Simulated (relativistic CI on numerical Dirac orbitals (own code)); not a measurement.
## Np4+: 6p photoemission

Computed with this model: Dirac-Coulomb-Breit CI, orbitals from a KLI potential per configuration, a model potential for QED, valence Slater integrals scaled by 0.9, multiplet model of photoemission in the sudden approximation; configurations [Rn] 5f3 → [Xe] 4f14 5d10 5f3 6s2 6p5; 80 K; Lorentzian 0.56 eV and Gaussian 0.5 eV FWHM. Energies are those of the free ion, without screening or charge transfer. The energies are binding energies and can lie tens of eV above those of solids. S is read from ⟨S²⟩ = S(S + 1).

free ion: ground-state S = 1.39, centroid 65.40 eV. Peaks (eV, height): 61.5 (100), 63.7 (13), 72.5 (54), 74.1 (25), 75.2 (25).

Strongest unbroadened transitions for free ion:

| Energy (eV) | Relative strength |
| --- | --- |
| 60.27 | 61.5 |
| 60.59 | 56.2 |
| 61.04 | 42.6 |
| 61.41 | 77.6 |
| 61.64 | 47.1 |
| 61.79 | 38.4 |
| 61.84 | 16.5 |
| 62.25 | 3.7 |
| 62.39 | 4.7 |
| 63.06 | 6.8 |
| 63.76 | 6.7 |
| 63.85 | 3.0 |
| 64.15 | 3.5 |
| 72.54 | 100.0 |
| 74.11 | 37.4 |
| 74.91 | 12.4 |
| 75.27 | 30.3 |
| 75.61 | 3.3 |
